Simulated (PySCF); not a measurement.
Values are calculated unless marked as measured or tabulated.
## C2H8FGeOSi

C2H8FGeOSi is a small molecule (built as: Ge site whose three back bonds go to OSiH3, CH3, F; end group CH2), neutral, doublet. The structure, one conformer, was relaxed in the gas phase by PBE0-D3(BJ)/def2-SVP. No frequency run checks that it is a minimum.

SMILES: [CH2][Ge]([CH3])([F])[O][SiH3]

```
atom   x (Å)   y (Å)   z (Å)
 Ge1   0.724  -0.035  -0.120
  O2  -0.695   0.310   0.870
 Si3  -2.072   1.223   0.703
  C4   0.344  -1.428  -1.396
  F5   0.968   1.426  -1.054
  C6   2.188  -0.266   1.078
  H7  -3.127   0.625   1.572
  H8  -1.834   2.635   1.127
  H9  -2.551   1.218  -0.714
 H10   1.228  -1.625  -2.020
 H11  -0.483  -1.107  -2.044
 H12   0.058  -2.354  -0.877
 H13   2.073  -0.036   2.142
 H14   3.174  -0.602   0.747
```

EPR values by unrestricted B3LYP, IGLO-III on C F O Si, def2-TZVP-core on Ge, pcH-1 on H (-core: s and p functions uncontracted, three tight s functions added).

(1) Predict g and the largest hyperfine couplings. Where does the spin sit?

(2) How do the isotropic couplings move with BHandHLYP?

## Answers

(1) g = 1.9989, 2.0026, 2.0038. The spin sits on C6 (108 %, bonded to 1 Ge + 2 H) by Mulliken populations.
```json
{"atom": "C6", "isotope": "13C", "isotropic (MHz)": "83.3", "dipolar, principal values (MHz)": "-76.9, -75.8, 152.7"}
{"atom": "F5", "isotope": "19F", "isotropic (MHz)": "69.0", "dipolar, principal values (MHz)": "-34.2, -33.3, 67.4"}
{"atom": "H14", "isotope": "1H", "isotropic (MHz)": "-59.9", "dipolar, principal values (MHz)": "-37.1, -1.2, 38.3"}
{"atom": "H13", "isotope": "1H", "isotropic (MHz)": "-60.0", "dipolar, principal values (MHz)": "-37.0, -1.2, 38.2"}
{"atom": "Ge1", "isotope": "73Ge", "isotropic (MHz)": "19.9", "dipolar, principal values (MHz)": "-2.4, 0.1, 2.3"}
{"atom": "H11", "isotope": "1H", "isotropic (MHz)": "4.3", "dipolar, principal values (MHz)": "-1.2, -0.9, 2.1"}
```

(2) C6 83.3 to 105.8 MHz, F5 69.0 to 70.7 MHz, H14 -59.9 to -69.0 MHz, H13 -60.0 to -69.3 MHz.

Hyperfine couplings lack scalar relativity, which matters from Cu on.

Time and hardware: of two timed runs behind this (inputs of 14 atoms), the shorter took 4.1 min of wall time and the longer 4.2 min, on one thread of Arm Neoverse V2. The hosts were shared, so the times are rough.
